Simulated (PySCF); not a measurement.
C4H11As, charge +2, triplet, geometry from GFN2-xTB of the parent state (a state made from the parent by changing its charge; the spin is typed, not shown lowest); CAMB3LYP/STO-3G (PySCF).

PySCF was given this input:
```python
from pyscf import gto, scf, dft

mol = gto.M(
    atom='''
C    -0.80984555    1.24450411    1.20870427
C    -0.90039950   -0.03396298    0.42999532
C    -0.88847495   -1.28716381    1.25161813
C    -1.87755039   -0.02436160   -0.70603324
As    1.07430019   -0.02712157   -0.55890041
H    -1.74251013    1.36912624    1.77017523
H    -0.71496318    2.12099298    0.56450648
H    -0.00385400    1.23021947    1.94539946
H    -0.81359940   -2.17832436    0.62641352
H    -1.82762908   -1.36585097    1.80581870
H    -0.07996495   -1.28614712    1.98501510
H    -1.79977806   -0.92831113   -1.31210083
H    -1.75402734    0.85399269   -1.34232098
H    -2.89544869    0.00568892   -0.30819521
H     1.10702891    1.39269227   -1.02032986
H     1.93046225    0.28683881    0.62362492
''',
    basis='sto-3g',
    charge=2,
    spin=2,
    verbose=4,
)

mf = dft.UKS(mol)
mf.xc = 'camb3lyp'
mf.kernel()
mf.analyze()
```

It wrote (shortened):

```
PySCF version 2.14.0

[INPUT] verbose = 4
[INPUT] num. atoms = 16
[INPUT] num. electrons = 66
[INPUT] charge = 2
[INPUT] spin (= nelec alpha-beta = 2S) = 2
[INPUT] symmetry False subgroup None
[INPUT] Mole.unit = angstrom
[INPUT] Symbol           X                Y                Z      unit          X                Y                Z       unit  Magmom
[...]
nuclear repulsion = 362.615154714434
number of shells = 31
number of NR pGTOs = 147
number of NR cGTOs = 49
basis = sto-3g
ecp = {}

******** <class 'pyscf.dft.uks.UKS'> ********
method = UKS
initial guess = minao
damping factor = 0
level_shift factor = 0
DIIS = <class 'pyscf.scf.diis.CDIIS'>
diis_start_cycle = 1
diis_space = 8
diis_damp = 0
SCF conv_tol = 1e-09
SCF conv_tol_grad = None
SCF max_cycles = 50
direct_scf = True
direct_scf_tol = 1e-13
number electrons alpha = 34  beta = 32
XC library pyscf.dft.libxc version 7.1.2
    S. Lehtola, C. Steigemann, M. J. T. Oliveira, and M. A. L. Marques,  SoftwareX 7, 1–5 (2018)
XC functionals = camb3lyp
    T. Yanai, D. P. Tew, and N. C. Handy,  Chem. Phys. Lett. 393, 51 (2004)
radial grids:
    Treutler-Ahlrichs [JCP 102, 346 (1995); DOI:10.1063/1.469408] (M4) radial grids

becke partition: Becke, JCP 88, 2547 (1988); DOI:10.1063/1.454033
pruning grids: <function nwchem_prune>
grids dens level: 3
symmetrized grids: False
atomic radii adjust function: <function treutler_atomic_radii_adjust>
small_rho_cutoff = 0
Set gradient conv threshold to 3.16228e-05
tot grids = 184784
init E= -2365.22962586479

cycle= 1 E= -2366.62011702003  delta_E= -1.39  |g|= 0.437  |ddm|=  3.2

cycle= 2 E= -2366.66168796179  delta_E= -0.0416  |g|= 0.503  |ddm|= 1.82
cycle= 3 E= -2366.86489304515  delta_E= -0.203  |g|= 0.118  |ddm|= 0.683
cycle= 4 E= -2366.88174205372  delta_E= -0.0168  |g|= 0.0474  |ddm|= 0.223
cycle= 5 E= -2366.88452828828  delta_E= -0.00279  |g|= 0.014  |ddm|= 0.101
cycle= 6 E= -2366.88494067396  delta_E= -0.000412  |g|= 0.00396  |ddm|= 0.0538
cycle= 7 E= -2366.88497162248  delta_E= -3.09e-05  |g|= 0.00151  |ddm|= 0.0115
cycle= 8 E= -2366.88498212157  delta_E= -1.05e-05  |g|= 0.000551  |ddm|= 0.0089
cycle= 9 E= -2366.88498490495  delta_E= -2.78e-06  |g|= 0.000317  |ddm|= 0.00465
cycle= 10 E= -2366.88498635482  delta_E= -1.45e-06  |g|= 0.000187  |ddm|= 0.00408
cycle= 11 E= -2366.88498688431  delta_E= -5.29e-07  |g|= 9.26e-05  |ddm|= 0.00296
cycle= 12 E= -2366.8849869949  delta_E= -1.11e-07  |g|= 3.01e-05  |ddm|= 0.00154
cycle= 13 E= -2366.88498700609  delta_E= -1.12e-08  |g|= 9.67e-06  |ddm|= 0.000533
cycle= 14 E= -2366.88498700672  delta_E= -6.32e-10  |g|= 3.19e-06  |ddm|= 0.000114
Extra cycle  E= -2366.88498700675  delta_E= -3e-11  |g|= 1.77e-06  |ddm|= 1.2e-05
converged SCF energy = -2366.88498700675  <S^2> = 2.0035068  2S+1 = 3.0023369
**** SCF Summaries ****
Total Energy =                       -2366.884987006750634
Nuclear Repulsion Energy =             362.615154714433629
One-electron Energy =                -3995.753459909718458
Two-electron Energy =                 1266.253318188534195
Two-electron Coulomb Energy =         1375.018351550247871
DFT Exchange-Correlation Energy =     -108.765033361713563
**** MO energy ****
                             alpha | beta                alpha | beta
[...]
To work with the spin densities directly, `use mulliken_meta_spin()` only printing them here.

 ** Mulliken spin pop alpha/beta on meta-lowdin orthogonal AOs **
 ** Mulliken Spin Density (per AO)  **
spin_pop of  0 C 1s        0.00000
spin_pop of  0 C 2s        0.00081
spin_pop of  0 C 2px       0.02066
spin_pop of  0 C 2py       0.00581
spin_pop of  0 C 2pz       0.01819
spin_pop of  1 C 1s       -0.00000
spin_pop of  1 C 2s       -0.00087
spin_pop of  1 C 2px       0.09050
spin_pop of  1 C 2py       0.00157
spin_pop of  1 C 2pz       0.02936
spin_pop of  2 C 1s       -0.00000
spin_pop of  2 C 2s       -0.00085
spin_pop of  2 C 2px       0.03945
spin_pop of  2 C 2py      -0.00028
spin_pop of  2 C 2pz       0.02464
spin_pop of  3 C 1s       -0.00000
spin_pop of  3 C 2s       -0.00086
spin_pop of  3 C 2px       0.06539
spin_pop of  3 C 2py      -0.00005
spin_pop of  3 C 2pz      -0.00107
spin_pop of  4 As 1s        0.00000
spin_pop of  4 As 2s        0.00001
spin_pop of  4 As 3s        0.00011
spin_pop of  4 As 4s        0.20729
spin_pop of  4 As 2px       0.00000
spin_pop of  4 As 2py       0.00000
spin_pop of  4 As 2pz       0.00000
spin_pop of  4 As 3px       0.00039
spin_pop of  4 As 3py       0.00036
spin_pop of  4 As 3pz       0.00025
spin_pop of  4 As 4px       0.40204
spin_pop of  4 As 4py       0.44830
spin_pop of  4 As 4pz       0.29860
spin_pop of  4 As 3dxy      0.00007
spin_pop of  4 As 3dyz     -0.00014
spin_pop of  4 As 3dz^2    -0.00019
spin_pop of  4 As 3dxz      0.00011
spin_pop of  4 As 3dx2-y2   -0.00022
spin_pop of  5 H 1s        0.06117
spin_pop of  6 H 1s        0.00313
spin_pop of  7 H 1s        0.00346
spin_pop of  8 H 1s        0.00700
spin_pop of  9 H 1s        0.07664
spin_pop of  10 H 1s        0.00501
spin_pop of  11 H 1s        0.00668
spin_pop of  12 H 1s        0.00553
spin_pop of  13 H 1s        0.07725
spin_pop of  14 H 1s        0.05261
spin_pop of  15 H 1s        0.05214
 ** Mulliken Spin Density (per atom)  **
spin density of  0 C =      0.04547
spin density of  1 C =      0.12056
spin density of  2 C =      0.06295
spin density of  3 C =      0.06341
spin density of  4 As =      1.35698
spin density of  5 H =      0.06117
spin density of  6 H =      0.00313
spin density of  7 H =      0.00346
spin density of  8 H =      0.00700
spin density of  9 H =      0.07664
spin density of  10 H =      0.00501
spin density of  11 H =      0.00668
spin density of  12 H =      0.00553
spin density of  13 H =      0.07725
spin density of  14 H =      0.05261
spin density of  15 H =      0.05214
 ** Mulliken pop alpha/beta on meta-lowdin orthogonal AOs **
 ** Mulliken pop       alpha | beta **
In total            34.00000 | 32.00000
 ** Mulliken atomic charges   ( Nelec_alpha | Nelec_beta ) **
charge of  0C =     -0.15094  (     3.09820      3.05274 )
charge of  1C =      0.12388  (     2.99834      2.87778 )
charge of  2C =     -0.14150  (     3.10223      3.03927 )
charge of  3C =     -0.14130  (     3.10236      3.03895 )
charge of  4As =      0.95258  (    16.70220     15.34522 )
charge of  5H =      0.16065  (     0.45026      0.38909 )
charge of  6H =      0.10120  (     0.45097      0.44783 )
charge of  7H =      0.10098  (     0.45124      0.44778 )
charge of  8H =      0.11034  (     0.44833      0.44133 )
charge of  9H =      0.17584  (     0.45040      0.37376 )
charge of  10H =      0.10794  (     0.44853      0.44352 )
charge of  11H =      0.11039  (     0.44814      0.44146 )
charge of  12H =      0.10839  (     0.44857      0.44304 )
charge of  13H =      0.17634  (     0.45046      0.37320 )
charge of  14H =      0.10279  (     0.47491      0.42230 )
charge of  15H =      0.10242  (     0.47486      0.42272 )

WARN: System has nonzero charge 2; the dipole moment is origin-dependent.
Location of origin: [0. 0. 0.]

Dipole moment(X, Y, Z, Debye): -0.00774,  0.25545,  0.17360
```
